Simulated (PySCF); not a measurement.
# Computed properties of Mo(NH)2(OMe)(SH) (CH₆MoN₂OS), SMILES C[O][Mo](=[NH])(=[NH])[SH], multiplicity 1

Mo(NH)2(OMe)(SH) (CH6MoN2OS), SMILES C[O][Mo](=[NH])(=[NH])[SH], multiplicity 1. Geometry optimised at PBE0-D3(BJ)/def2-SVP. The spin state was assumed, not searched. The def2 effective core potentials stand for the cores of Mo; spin–orbit coupling is left out. The values are those of a single conformer. All values are computed for the isolated molecule unless a solvent is named; none is compared with measurement here.

**Structure.** All 30 harmonic modes at PBE0-D3(BJ)/def2-SVP (PySCF) are real, so it is a minimum. With heavy atoms numbered as in [Mo:1](=[NH:2])(=[NH:4])([O:6][CH3:7])[SH:11], the shortest bond between them is O6–C7 at 1.392 Å and the longest Mo1–S11 at 2.360 Å.

**Vibrations.** The strongest infrared lines (harmonic, unscaled, degenerate partners summed) lie at 1205 cm⁻¹ (389 km/mol, O 54 %, C 37 %), 363 cm⁻¹ (260 km/mol, H 87 %, N 12 %), 3647 cm⁻¹ (193 km/mol, H 92 %). The softest mode is at 45 cm⁻¹ and the zero-point energy is 49.9 kcal/mol.

**Electronic structure.** HF/def2-TZVP (PySCF) places the frontier levels at -9.86 and 1.77 eV, a gap of 11.63 eV, and gives a dipole moment of 3.02 D and a mean polarisability of 88.4 bohr³. PBE/def2-TZVP (PySCF) at the same geometry gives -5.96 and -2.33 eV, so its gap is 8.00 eV narrower. An orbital gap is neither the optical nor the fundamental gap.

**Excitations.** TDA-CAM-B3LYP/def2-SVPD (PySCF) has S1 at 4.26 eV (291 nm, f = 0.017, weak); the most intense of the 10 singlets computed lies at 4.54 eV (f = 0.04). T1 (TDA) is at 3.80 eV, 0.46 eV under S1. TDA-PBE/def2-SVPD (PySCF) puts S1 at 3.82 eV. No vertical singlet excitation falls in the visible range (under 3.1 eV).
